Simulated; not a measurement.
Reactions of CH5AlTe (`[CH3][AlH][TeH]`).

Gas-phase electronic energies from the program, PBE0-D4/def2-TZVP geometries. CCSD(T)/CBS is the MP2 limit (def2-TZVPP, def2-QZVPP) plus CCSD(T) − MP2 in def2-TZVPP, frozen cores. This one scheme is used for every species. Functionals use def2-TZVPP. Elements past krypton have def2 core potentials. For As, Ge, Se, Te outer-core shells are correlated without core-valence functions, which leaves a few kJ/mol of doubt a bond. Scalar relativity is left out up to krypton. One conformer a species, not always the lowest. Close contacts that the SMILES don't draw, and that count in the energies: H···Al 1.94 Å in `B[Se][AlH][CH3]`.

```
                                                                         reaction  CCSD(T)/CBS(def2) (kJ/mol)
                          `[CH3][AlH][TeH]` + `B[SeH]` → `B[Se][AlH][CH3]` + H₂Te                           0
`[CH3][AlH][TeH]` + `C#C[O][GeH2][CH3]` → `C#C[O][AlH][CH3]` + `[CH3][GeH2][TeH]`                         -53
              `[CH3][AlH][TeH]` + `N[SiH2][SeH]` → `N[SiH2][AlH][TeH]` + `C[SeH]`                         131
                `[CH3][AlH][TeH]` + `[SiH3][TeH]` → `[CH3][AlH][Te][SiH3]` + H₂Te                           ?
    `[CH3][AlH][TeH]` + `C#CC[CH2][GeH3]` → `[CH3][AlH][CH2][GeH3]` + `C#CC[TeH]`                           ?
                    `[CH3][AlH][TeH]` + `N[AsH2]` → `N[AsH][TeH]` + `[CH3][AlH2]`                          66
     `[CH3][AlH][TeH]` + `C=CCN[SiH2]Cl` → `C=CC[TeH]` + `[CH3][AlH][NH][SiH2]Cl`                         -21
                `[CH3][AlH][TeH]` + `[NH2][AlH2]` → `[CH3][AlH][NH][AlH2]` + H₂Te                          30
```

Problem. Fill in the missing values. (An estimate is asked.)

Solution. Computed: `[CH3][AlH][TeH]` + `[SiH3][TeH]` → `[CH3][AlH][Te][SiH3]` + H₂Te: -4.8 kJ/mol; `[CH3][AlH][TeH]` + `C#CC[CH2][GeH3]` → `[CH3][AlH][CH2][GeH3]` + `C#CC[TeH]`: +108.8 kJ/mol.

Largest T1 diagnostic: 0.014, for `B[Se][AlH][CH3]`.

Wall times of runs on species here (3 to 14 atoms): PBE0-D4/def2-TZVPP single point (23 runs), 0.25 to 17 s each on 2 to 4 threads, plus one NVIDIA H100 GPU for 2 of the runs; PBE0-D4/def2-TZVP relaxation (23 runs), 1.4 s to 5.7 min each on 2 to 4 threads, plus one NVIDIA H100 GPU for 2 of the runs; PBE0-D4/def2-TZVP vibrational analysis (15 runs), 1.5 s to 3.7 min each on 2 to 4 threads; CCSD(T)/def2-QZVPP single point (4 runs), 3 s to 6.2 min each on 2 threads. They ran on various AMD EPYC, Arm Neoverse and Intel Xeon processors (where recorded). Some hosts and some GPUs were shared, so the times are rough. The program was a development build.
